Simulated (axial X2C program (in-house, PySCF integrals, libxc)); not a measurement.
# Which molecule has these constants?

Calculated with an axial X2C code built on PySCF integrals, spin-free (one-electron X2C) or two-component (2c: spin–orbit coupling with atomic mean-field Coulomb and Gaunt terms, which also bring small scalar terms), in Dyall basis sets with cores contracted in-house; open shells are unrestricted.

A two-component PBE0 calculation in a Dyall 3-zeta basis gave Re = 3.002 Å, ωe = 241.9 cm⁻¹, De = 1.66 eV, Ω = 3/2.

**Question.** Which molecule is it?
A. BeSi⁺
B. MgSi⁺
C. SrSi⁺
D. BaSi⁺
E. RaSi⁺

**Answer.** E. The others have SrSi⁺ 2.790 Å and 277.9 cm⁻¹ (Ω = 3/2); BaSi⁺ 2.906 Å and 259.8 cm⁻¹ (Ω = 3/2); MgSi⁺ 2.699 Å and 279.1 cm⁻¹ (Ω = 1/2); BeSi⁺ 2.284 Å and 463.4 cm⁻¹ (Ω = 1/2).

Each entry is the lowest single determinant of a limited PBE0 search at one distance. De goes to single-determinant-based atoms at the same level (for ions the charge split of lowest energy) and is withheld (n/a) where an atom does not fit its ground term or J level. Main or longest-lived isotopes. One determinant is a doubtful description, or other states lie close, for RaSi⁺, SrSi⁺, BaSi⁺, MgSi⁺; these need not be ground states, and all values refer to the states named. With several unpaired electrons the Ω given is that of one determinant, not necessarily of the lowest component. Some light 2c atoms are not at their ground J level, so De misses part of their lowering (0.04 eV or less). The functionals have no current term, which raises determinants with orbital currents.

Time and hardware: 5 timed runs behind this (inputs of 2 atoms) took 2.2 to 14 s of wall time each (median 7.6 s), on one thread of Arm Neoverse V1 or Arm Neoverse V2. The hosts were shared with other jobs, which can slow a run.
